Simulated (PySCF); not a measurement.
**Partial charges of `N[SiH2]Oc1cnco1`**

Species: C3H6N2O2Si.
Z-matrix (Å and degrees, GFN2-xTB geometry), rows numbered from 1:
```
N 
Si  1  1.7108
O   2  1.6531  1   98.29
C   3  1.3105  2  125.63  1  -176.30
C   4  1.3638  3  131.63  2  -178.34
N   5  1.3680  4  108.20  3   179.87
C   6  1.2856  5  105.45  4    -0.01
O   7  1.3509  6  114.00  5    -0.03
H   1  1.0071  2  119.35  3   -32.24
H   1  1.0042  2  119.49  3  -174.50
H   2  1.4665  1  118.08  3   115.58
H   2  1.4583  1  109.06  3  -115.54
H   5  1.0680  4  129.66  3    -0.10
H   7  1.0702  6  127.08  5   180.00
```

Density: PBE0/pcSseg-1 (PySCF); schemes: Mulliken, IAO, Hirshfeld and ESP-fitted. Geometry: GFN2-xTB, one conformer, isolated molecule.

Question: Which atoms carry the lowest charge in the Mulliken, IAO, Hirshfeld and ESP-fitted schemes?

Answer: All schemes agree: Mulliken N1 (-0.617); IAO N1 (-0.854); Hirshfeld N1 (-0.320); ESP-fitted N1 (-1.039).

Question: At which atom do the 4 schemes differ most?

Answer: At N1: from -1.039 (ESP-fitted) to -0.320 e (Hirshfeld), 0.719 e apart.

Question: What partial charge does each atom carry?

Answer: In e:

| atom | environment | Mulliken | IAO | Hirshfeld | ESP-fitted |
| --- | --- | --- | --- | --- | --- |
| N1 | silicon-bound nitrogen | -0.617 | -0.854 | -0.320 | -1.039 |
| Si2 | oxygen-bound silicon | +0.866 | +1.134 | +0.433 | +0.930 |
| O3 | silyl ether oxygen | -0.591 | -0.554 | -0.181 | -0.455 |
| C4 | aromatic carbon bearing oxygen | +0.441 | +0.334 | +0.131 | +0.393 |
| C5 | aromatic CH next to a ring nitrogen | +0.011 | -0.167 | -0.070 | -0.026 |
| N6 | pyridine-type nitrogen | -0.395 | -0.299 | -0.198 | -0.542 |
| C7 | aromatic CH next to a ring nitrogen | +0.308 | +0.121 | +0.066 | +0.351 |
| O8 | furan-type oxygen | -0.405 | -0.275 | -0.068 | -0.323 |
| H9 | N–H hydrogen | +0.203 | +0.274 | +0.123 | +0.395 |
| H10 | N–H hydrogen | +0.194 | +0.266 | +0.122 | +0.389 |
| H11 | Si–H hydrogen | -0.125 | -0.175 | -0.088 | -0.177 |
| H12 | Si–H hydrogen | -0.115 | -0.158 | -0.081 | -0.134 |
| H13 | aromatic hydrogen | +0.102 | +0.174 | +0.058 | +0.140 |
| H14 | aromatic hydrogen | +0.123 | +0.180 | +0.073 | +0.099 |

Mean size of the charges over all atoms: ESP-fitted 0.385 e, IAO 0.355 e, Mulliken 0.321 e, Hirshfeld 0.144 e. Each set sums to the total charge, 0, to within 0.001 e. The ESP scheme fits charges at the nuclei, held to the total charge, to the electrostatic potential on points at 1.4 to 2.0 times the van der Waals radii. The IAO scheme counts the electrons in orthogonalised intrinsic atomic orbitals, a minimal basis polarised so that it spans the occupied orbitals exactly.

Question: How many electrons does the Mulliken scheme count on O8?

Answer: Z − q = 8 − (-0.405) = 8.405.

Question: How closely do the schemes follow one another over all atoms?

Answer: Correlation coefficient and root-mean-square difference: IAO with Hirshfeld 0.99, 0.281 e; Hirshfeld with ESP-fitted 0.97, 0.309 e; IAO with ESP-fitted 0.96, 0.137 e; Mulliken with IAO 0.96, 0.135 e; Mulliken with ESP-fitted 0.96, 0.150 e; Mulliken with Hirshfeld 0.95, 0.236 e.

Run time: the PBE0/pcSseg-1 NMR shielding run behind this (14 atoms in its input) took 41 s (wall time) on one thread of Arm Neoverse N1, with a peak memory of 0.77 GiB. The host was shared with other jobs, which can slow a run.
